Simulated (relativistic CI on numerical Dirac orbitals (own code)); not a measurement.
One change at a time: Ds⁴²⁺

Base calculation: Dirac-Coulomb-Breit CI, KLI orbitals optimised for each configuration, QED by a radiative potential, unscaled Slater integrals.

Configurations in the expansion (outside the closed core [Kr] 4d10): 4f¹⁴5s²5p⁶, 4f¹⁴5s²5p⁵5d, 4f¹⁴5s²5p⁵5f, 4f¹⁴5s5p⁶5d, 4f¹⁴5s²5p⁵5g, 4f¹⁴5s5p⁶5f, 4f¹⁴5s²5p⁵6s, 4f¹⁴5s5p⁶5g, 4f¹⁴5s²5p⁵6p, 4f¹⁴5s²5p⁵6d, 4f¹⁴5s5p⁶6s, 4f¹³5s²5p⁶5d, 4f¹⁴5s²5p⁵6f, 4f¹⁴5s5p⁶6p, 4f¹⁴5p⁶5d5f, 4f¹⁴5p⁶5d², 4f¹⁴5p⁵5d³, 4f¹⁴5p⁵5d²5f, 4f¹⁴5p⁵5d²5g, 4f¹⁴5p⁵5d²6s, 4f¹⁴5p⁶5f², 4f¹⁴5p⁵5d5f², 4f¹⁴5p⁵5f³, 4f¹⁴5p⁵5f²5g, 4f¹⁴5p⁵5f²6s, 4f¹⁴5p⁶5g², 4f¹⁴5p⁵5d5g², 4f¹⁴5p⁵5f5g², 4f¹⁴5p⁵5g³, 4f¹⁴5p⁵5g²6s. Double excitations out of closed p, d and f shells are left out; levels of such configurations are missing from the list, as are those of other unlisted configurations, and high levels can miss mixing partners. These lack a partner that the ground configuration has and come out too high: 4f¹⁴5s²5p⁵6p, 4f¹⁴5s²5p⁵6d, 4f¹³5s²5p⁶5d, 4f¹⁴5s²5p⁵6f.

The lowest level and the first level of each name with at least 55 % of one term (blank where a level has no safe partner in the second run):

```tsv
Level	Base (eV)	Shift (eV)
4f¹⁴5s²5p⁶ ¹S0	0.000	0.000
4f¹⁴5s²5p⁵5d ³P°0	154.547	+0.419
4f¹⁴5s²5p⁵5d ³P°1	159.522	+0.417
4f¹⁴5s²5p⁵5d ³F°3	161.254	+0.420
4f¹⁴5s²5p⁵5d ³F°4	195.913	+0.351
4f¹⁴5s²5p⁵5d ³D°3	202.705	+0.351
4f¹⁴5s²5p⁵5d ¹P°1	218.985	+0.355
4f¹⁴5s²5p⁵5d ³F°2	388.517	+0.474
4f¹⁴5s²5p⁵5f ³D1	400.088	+0.463
4f¹⁴5s²5p⁵5f ³D2	404.929	+0.449
4f¹⁴5s²5p⁵5f ³G4	405.967	+0.440
4f¹⁴5s²5p⁵5f ³G5	413.861	+0.405
4f¹⁴5s²5p⁵5f ³F4	419.723	+0.405
4f¹⁴5s²5p⁵5f ¹D2	422.844	+0.413
```

At this charge energies of transitions that change n are usually good to better than 1 %, and those within a shell (Δn = 0) to a few per cent.

(1) One thing was changed in a second run, which moved the levels as shown. Which?
A. Breit term removed
B. configuration mixing switched off
C. one mean potential for all configurations
D. QED terms removed

Results:

(1) D. QED terms removed. QED shifts follow the density of s (and p1/2) electrons at the nucleus, so configurations move by their count of such electrons; where none moves, the smaller shifts of p3/2 electrons and of j = l + 1/2 against j = l − 1/2 set the pattern.

LS names give the leading component of a level, which can be under half, so a name can repeat, a term be missing and a line seem to break the LS rules.

Run times: of two timed runs behind this, the shorter took 4.7 s of wall time and the longer 6.7 s, on one thread of Arm Neoverse V2. The hosts were shared, so the times are rough.
